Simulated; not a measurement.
The numbers below are computed, except where a source is named.
Q: The bohrium ion Bh6+ is in [Rn] 5f14 6d1. Level of theory: scalar-relativistic Kohn-Sham, r2SCAN, spin-polarised, spherical densities, finite nucleus; meta-GGA in the generalised Kohn-Sham scheme; Fermi nuclear charge, rms radius of each element as measured or else 0.836 A^(1/3) + 0.57 fm (a radial shooting solver on a logarithmic mesh with Libxc functionals). Open shells are filled with parallel spins first. One electron is removed from 6d, 6s, 6p, 5f in turn, with full relaxation. Which removal costs least, and what does each cost?

A: 6d 73.478 eV; 5f 118.62 eV; 6p 120.89 eV; 6s 178.48 eV. The 6d electron leaves first.

Run times: 5 timed runs behind this took 0.23 to 0.24 s of wall time each (median 0.23 s), on one thread (processor not recorded).
